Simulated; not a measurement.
Bk4+, 93 electrons, occupied as [Rn] 5f7.

Method: scalar-relativistic Kohn-Sham, PBE, spin-unpolarised, spherical densities, point nucleus; computed with a radial shooting solver on a logarithmic mesh with Libxc functionals.

Energy parts (eV):
total: -872788.92
kinetic: 1054305.50
electron-nucleus: -2230888.19
Hartree: 317904.78
exchange-correlation: -14111.01

Orbitals (lengths in bohr, moments of r in powers of bohr; <r^-3> diverges for s and p1/2; r(90%) holds 90 % of the orbital's charge):
orbital  occ.  eigenvalue (eV)  <r^-3>  r(90%)      <r>   <1/r>
1s          2        -132418.6       -  0.0234  0.01257   136.2
2s          2        -25310.28       -  0.0826  0.05275   32.08
2p          6        -20585.85   59770  0.0819  0.05000   25.86
3s          2        -6532.339       -   0.200   0.1363   11.75
3p          6        -5238.606   14810   0.212   0.1419   10.02
3d         10        -4214.989    1561   0.200   0.1295   9.236
4s          2        -1749.429       -   0.419   0.2935   5.141
4p          6        -1328.228    4005   0.460   0.3188   4.448
4d         10        -938.6760   389.0   0.487   0.3298   4.016
4f         14        -537.3342   88.90   0.495   0.3214   3.678
5s          2        -432.7479       -   0.845   0.6002   2.360
5p          6        -299.1537    1008   0.963   0.6785   2.017
5d         10        -167.7196   82.00    1.14   0.7851   1.693
6s          2         -97.5366       -    1.83    1.294   1.025
6p          6         -64.3777   175.3    2.25    1.576  0.8201
5f          7         -47.5581   10.14    1.74    1.112   1.180

The highest occupied level is 5f at -47.558 eV. The density falls to 0.001 e/bohr^3 at r = 3.25 bohr. For comparison, the ionisation energy in NIST's Atomic Spectra Database is 56 eV (theoretical). In exact Kohn-Sham theory the highest level is minus the ionisation energy, but local and semilocal functionals leave it too shallow, through self-interaction and a potential that decays too fast; potentials with the right tail come closer.

Beside tabulated values, note that spin-unpolarised runs miss the spin-polarisation part of the exchange energy of open shells, and scalar-relativistic runs lack spin-orbit coupling.

Timing: the run behind this took 0.19 s of wall time on one thread (processor not recorded).
